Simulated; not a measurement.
Input (r2SCANh/def2-TZVPD):

Input:
```yaml
crystal:
  periodic: [false, false, false]
  atoms:
    - {symbol: C, position_ang: [-2.26527395, 0.09155387, 0.14621150]}
    - {symbol: C, position_ang: [-1.20012732, -0.44631619, -0.82098213]}
    - {symbol: C, position_ang: [-0.05768726, 0.48772330, -1.00898531]}
    - {symbol: C, position_ang: [1.34094812, 0.10670598, -0.70215563]}
    - {symbol: C, position_ang: [1.66492936, -0.12390581, 0.76584856]}
    - {symbol: O, position_ang: [0.88322831, -0.05755510, 1.67563148]}
    - {symbol: H, position_ang: [-1.83314336, 0.25154399, 1.13346028]}
    - {symbol: H, position_ang: [-3.09704851, -0.61007991, 0.23658830]}
    - {symbol: H, position_ang: [-2.66589555, 1.04312807, -0.20983385]}
    - {symbol: H, position_ang: [-0.83480515, -1.41115927, -0.45897218]}
    - {symbol: H, position_ang: [-1.68068302, -0.64524406, -1.78994711]}
    - {symbol: H, position_ang: [-0.26979298, 1.51383168, -1.28387099]}
    - {symbol: H, position_ang: [1.62629174, -0.83637248, -1.19824822]}
    - {symbol: H, position_ang: [2.06284369, 0.84632450, -1.06662084]}
    - {symbol: H, position_ang: [2.72967315, -0.38609880, 0.95277063]}
basis:
  gaussian:
    orbitals: def2-TZVPD
hamiltonian:
  xc: {name: r2SCANh}
magnetization: {spin_polarized: true, initial_magnetization: 1}
output: {forces: true}
```

Output:

```
Functional definition: r2SCANh
integrals: 0.27 GiB planned
1513 factors; their error is unknown
0.47 GiB of the device are held for the grids
1.85 GiB of device memory are held for the factors and their scratch space
mean field: 2.66 GiB planned
mean field evaluation 1: about -7362.6833 eV, gradient 5.3e1 eV
mean field evaluation 2: about -7350.2200 eV, gradient 7.5e1 eV
mean field evaluation 4: about -7375.2083 eV, gradient 6.2e0 eV
mean field evaluation 8: about -7375.3673 eV, gradient 2.0e-1 eV
mean field evaluation 16: about -7375.3159 eV, gradient 2.4e-3 eV
mean field -7375.31590925 eV, -271.0378604964 hartree, gradient 1.6e-5 eV, S^2 0.757742; 0 other end points of the search recorded, 0 dependent functions left out
the calculation of the forces begins
reference -7375.31592910 eV, -271.0378612258 hartree; 24, 23 occupied and 282, 283 virtual orbitals, 1513 factors
Total energy: -7375.31592910 eV, -271.0378612258 hartree
Atom 0 at    -2.265274     0.091554     0.146211 Å, force     0.076819    -0.035017    -0.080260 eV/Å
Atom 1 at    -1.200127    -0.446316    -0.820982 Å, force    -0.058035     0.061959     0.060505 eV/Å
Atom 2 at    -0.057687     0.487723    -1.008985 Å, force     0.001227    -0.052516     0.072319 eV/Å
Atom 3 at     1.340948     0.106706    -0.702156 Å, force    -0.057341    -0.003708     0.114191 eV/Å
Atom 4 at     1.664929    -0.123906     0.765849 Å, force    -0.151666     0.024356    -0.015866 eV/Å
Atom 5 at     0.883228    -0.057555     1.675631 Å, force     0.094867    -0.000333    -0.178318 eV/Å
Atom 6 at    -1.833143     0.251544     1.133460 Å, force    -0.006398    -0.001870    -0.018336 eV/Å
Atom 7 at    -3.097049    -0.610080     0.236588 Å, force     0.028986     0.021329    -0.004651 eV/Å
Atom 8 at    -2.665896     1.043128    -0.209834 Å, force     0.017017    -0.025980     0.003074 eV/Å
Atom 9 at    -0.834805    -1.411159    -0.458972 Å, force     0.007684     0.003723     0.006696 eV/Å
Atom 10 at    -1.680683    -0.645244    -1.789947 Å, force     0.016710     0.005230     0.022776 eV/Å
Atom 11 at    -0.269793     1.513832    -1.283871 Å, force    -0.006348     0.012702    -0.002125 eV/Å
Atom 12 at     1.626292    -0.836372    -1.198248 Å, force     0.009896     0.019522     0.014067 eV/Å
Atom 13 at     2.062844     0.846325    -1.066621 Å, force     0.010387    -0.024215     0.008803 eV/Å
Atom 14 at     2.729673    -0.386099     0.952771 Å, force     0.016195    -0.005184    -0.002875 eV/Å
Dipole moment:     0.241216    -0.028384    -0.444660 e Å
```

It need not be the lowest isomer of its formula.
